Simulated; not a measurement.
Input:

Input:
```yaml
crystal:
  periodic: [false, false, false]
  atoms:
    - {symbol: Mg, position_ang: [-0.00000000, -0.00000000, -2.12540836]}
    - {symbol: I, position_ang: [0.00000000, 0.00000000, 0.48122453]}
basis:
  gaussian:
    orbitals: def2-TZVPD
hamiltonian:
  xc: {name: B2PLYP}
magnetization: {spin_polarized: true, initial_magnetization: 1}
correlation: {electrons: outside_noble_gas}
```

Which total energy does the run end on?

-497.44133 Eh (B2PLYP/def2-TZVPD). The basis has 94 functions.
